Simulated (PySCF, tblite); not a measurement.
Isomers of C8H11OP, one GFN2-xTB conformer each. Single-point energies are computed at PBE0/pcSseg-1 (PySCF, gas phase, no added dispersion term), electronic only.

```json
{"SMILES": "C#CCP1CCC(=O)CC1", "GFN2-xTB relative energy (kJ/mol)": "127.9"}
{"SMILES": "CCc1coc(C2CC2)p1", "GFN2-xTB relative energy (kJ/mol)": "0.0"}
{"SMILES": "C=Cc1cc(OC)[pH]c1C", "GFN2-xTB relative energy (kJ/mol)": "92.9"}
{"SMILES": "CC(=O)CP1C=CCC=C1", "GFN2-xTB relative energy (kJ/mol)": "79.3"}
```

Conformers: `[CH:1]#[C:2][CH2:3][P:4]1[CH2:5][CH2:6][C:7](=[O:8])[CH2:9][CH2:10]1` with C2–C3–P4–C5 169°, C3–P4–C5–C6 -160°, P4–C5–C6–C7 65°, C5–C6–C7–O8 116°, C6–C7–C9–C10 62°; `[CH3:1][CH2:2][c:3]1[cH:4][o:5][c:6]([CH:7]2[CH2:8][CH2:9]2)[p:10]1` with C1–C2–C3–C4 87°, O5–C6–C7–C8 -151°; `[CH2:1]=[CH:2][c:3]1[cH:4][c:5]([O:6][CH3:7])[pH:8][c:9]1[CH3:10]` with C1–C2–C3–C4 0°, C4–C5–O6–C7 175°; `[CH3:1][C:2](=[O:3])[CH2:4][P:5]1[CH:6]=[CH:7][CH2:8][CH:9]=[CH:10]1` with C1–C2–C4–P5 79°, C2–C4–P5–C6 167°, C4–P5–C6–C7 -134°, C6–C7–C8–C9 35°, C7–C8–C9–C10 -35°, C4–P5–C10–C9 133°.

**Question.** What does PBE0/pcSseg-1 give for the same structures?

**Answer.** 
```json
{"SMILES": "CC(=O)CP1C=CCC=C1", "PBE0/pcSseg-1 E (Eh)": "-727.36530", "PBE0/pcSseg-1 (kJ/mol)": "0.0", "GFN2-xTB (kJ/mol)": "79.3", "point group": "C1"}
{"SMILES": "CCc1coc(C2CC2)p1", "PBE0/pcSseg-1 E (Eh)": "-727.35738", "PBE0/pcSseg-1 (kJ/mol)": "20.8", "GFN2-xTB (kJ/mol)": "0.0", "point group": "C1"}
{"SMILES": "C#CCP1CCC(=O)CC1", "PBE0/pcSseg-1 E (Eh)": "-727.33525", "PBE0/pcSseg-1 (kJ/mol)": "78.9", "GFN2-xTB (kJ/mol)": "127.9", "point group": "C1"}
{"SMILES": "C=Cc1cc(OC)[pH]c1C", "PBE0/pcSseg-1 E (Eh)": "-727.33219", "PBE0/pcSseg-1 (kJ/mol)": "86.9", "GFN2-xTB (kJ/mol)": "92.9", "point group": "C1"}
```

GFN2-xTB puts CCc1coc(C2CC2)p1 lowest instead; measured from each level's own lowest isomer, the values differ by up to 79.3 kJ/mol (CC(=O)CP1C=CCC=C1: 79.3 against 0.0). Neighbours about 10 kJ/mol apart or less (C#CCP1CCC(=O)CC1 and C=Cc1cc(OC)[pH]c1C) can change places with a better method, another conformer or zero-point energy.

**Question.** Which frontier levels, dipoles and rotational constants go with these structures?

**Answer.** 
```tsv
SMILES	HOMO (eV, PBE0/pcSseg-1)	LUMO (eV)	dipole (D)	A, B, C (MHz)
CC(=O)CP1C=CCC=C1	-6.52	-0.73	2.58	2630, 699.8, 619.6
CCc1coc(C2CC2)p1	-6.15	-0.62	0.89	3007, 653.3, 588.9
C#CCP1CCC(=O)CC1	-7.13	-0.58	1.83	2688, 647.7, 574.5
C=Cc1cc(OC)[pH]c1C	-5.69	-1.13	1.43	1876, 816.8, 576.0
```

**Question.** What happens when harmonic zero-point energies from GFN2-xTB frequencies are added?

**Answer.** 
```json
{"SMILES": "CC(=O)CP1C=CCC=C1", "ZPE (kJ/mol)": "434.6", "electronic (kJ/mol)": "0.0", "with ZPE (kJ/mol)": "0.0"}
{"SMILES": "CCc1coc(C2CC2)p1", "ZPE (kJ/mol)": "446.3", "electronic (kJ/mol)": "20.8", "with ZPE (kJ/mol)": "32.4"}
{"SMILES": "C#CCP1CCC(=O)CC1", "ZPE (kJ/mol)": "435.2", "electronic (kJ/mol)": "78.9", "with ZPE (kJ/mol)": "79.4"}
{"SMILES": "C=Cc1cc(OC)[pH]c1C", "ZPE (kJ/mol)": "428.2", "electronic (kJ/mol)": "86.9", "with ZPE (kJ/mol)": "80.6"}
```

The zero-point energies span 18.1 kJ/mol. The order is unchanged.

**Question.** As an exercise, what shares would exp(−E/RT) give at 2000 K from these electronic energies alone (no entropy, no degeneracies)?

**Answer.** RT = 16.629 kJ/mol: CC(=O)CP1C=CCC=C1 76.9 %, CCc1coc(C2CC2)p1 22.0 %, C#CCP1CCC(=O)CC1 0.7 %, C=Cc1cc(OC)[pH]c1C 0.4 %.

Wall-clock times with 21 atoms in the input, where recorded: PBE0/pcSseg-1 NMR shielding in PySCF (4 runs), 37 s to 2.5 min each. They ran on one thread of Arm Neoverse V2 or Intel Xeon Platinum 8488C (where recorded). Each time covers all that its run computed. Some hosts were shared, so the times are rough.
